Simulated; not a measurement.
Reactions of `[Cl][In]([Cl])[GeH3]`.

Program: an electronic-structure code. Geometries: PBE0-D4/def2-TZVP. ΔE: electronic, gas phase. CCSD(T)/CBS adds triple-zeta CCSD(T) − MP2 to the extrapolated MP2 energy (def2 sets, frozen cores). This one scheme is used for every species. DFT in def2-TZVPP. def2 core potentials past Kr. For Br, Ge, In outer-core shells are correlated without core-valence functions, which leaves a few kJ/mol of doubt a bond. Scalar relativity is left out up to krypton. Each species was taken in one conformer, which may not be the lowest.

```json
{"reaction": "`[Cl][In]([Cl])[GeH3]` + HCl → `[Cl][In]([Cl])[Cl]` + GeH₄", "B2PLYP (eV)": "-0.35", "MP2/CBS(def2) (eV)": "-0.31", "PBE-D4 (eV)": "-0.25", "ωB97X-V (eV)": "-0.40"}
{"reaction": "`[Cl][In]([Cl])[GeH3]` → `[Cl][InH][Cl]` + `[GeH2]`", "B2PLYP (eV)": "2.37", "MP2/CBS(def2) (eV)": "2.67", "PBE-D4 (eV)": "2.46", "ωB97X-V (eV)": "2.44"}
{"reaction": "`[Cl][In]([Cl])[GeH3]` + H₂ → `[Cl][InH][GeH3]` + HCl", "B2PLYP (eV)": "1.09", "MP2/CBS(def2) (eV)": "1.22", "PBE-D4 (eV)": "1.07", "ωB97X-V (eV)": "1.06"}
{"reaction": "`[Cl][In]([Cl])[GeH3]` + `N[SiH2]S` → `[SH][In]([Cl])[Cl]` + `N[SiH2][GeH3]`", "B2PLYP (eV)": "0.39", "MP2/CBS(def2) (eV)": "0.42", "PBE-D4 (eV)": "0.36", "ωB97X-V (eV)": "0.36"}
{"reaction": "`[Cl][In]([Cl])[GeH3]` + `O[SiH](O)O` → `O[SiH](O)[O][GeH3]` + `[Cl][InH][Cl]`", "B2PLYP (eV)": "0.30", "MP2/CBS(def2) (eV)": "0.38", "PBE-D4 (eV)": "0.44", "ωB97X-V (eV)": "0.22"}
{"reaction": "`[Cl][In]([Cl])[GeH3]` + `CSS` → `CS[S][GeH3]` + `[Cl][InH][Cl]`", "B2PLYP (eV)": "0.22", "MP2/CBS(def2) (eV)": "0.20", "PBE-D4 (eV)": "0.21", "ωB97X-V (eV)": "0.16"}
{"reaction": "`[Cl][In]([Cl])[GeH3]` + `CO[SiH2]S[SiH3]` → `CO[SiH2][S][GeH3]` + `[SiH3][In]([Cl])[Cl]`", "B2PLYP (eV)": "0.37", "MP2/CBS(def2) (eV)": "0.43", "PBE-D4 (eV)": "0.36", "ωB97X-V (eV)": "0.35"}
{"reaction": "`[Cl][In]([Cl])[GeH3]` + `C[BH][AlH2]` → `[CH3][In]([Cl])[Cl]` + `[AlH2][BH][GeH3]`", "B2PLYP (eV)": "0.76", "MP2/CBS(def2) (eV)": "0.72", "PBE-D4 (eV)": "0.76", "ωB97X-V (eV)": "0.73"}
{"reaction": "`[Cl][In]([Cl])[GeH3]` + HBr → `[Cl][In]([Cl])[Br]` + GeH₄", "B2PLYP (eV)": "-0.56", "MP2/CBS(def2) (eV)": "-0.56", "PBE-D4 (eV)": "-0.45", "ωB97X-V (eV)": "-0.59"}
```

(1) Give the CCSD(T)/CBS values in the same order. (Best estimate.)

Largest T1 diagnostic: 0.013, for `[Cl][InH][Cl]`.

Answers

(1) The program gave: -0.33, 2.46, 1.11, 0.37, 0.33, 0.20, 0.39, 0.69, -0.56 eV.

Wall times of runs on species here (2 to 13 atoms): PBE-D4/def2-TZVPP single point (23 runs), 0.1 to 3.9 s each on 2 to 4 threads, plus one NVIDIA H100 GPU for one of the runs; wB97X-V/def2-TZVPP single point (23 runs), 0.15 to 13 s each on 2 to 4 threads, plus one NVIDIA H100 GPU for one of the runs; PBE0-D4/def2-TZVP relaxation (23 runs), 0.15 to 93 s each on 2 to 4 threads, plus one NVIDIA H100 GPU for 2 of the runs; PBE0-D4/def2-TZVP vibrational analysis (21 runs), 0.15 s to 3.7 min each on 2 to 4 threads. They ran on various AMD EPYC and Arm Neoverse processors (where recorded). Some hosts and some GPUs were shared, so the times are rough. The program was a development build.
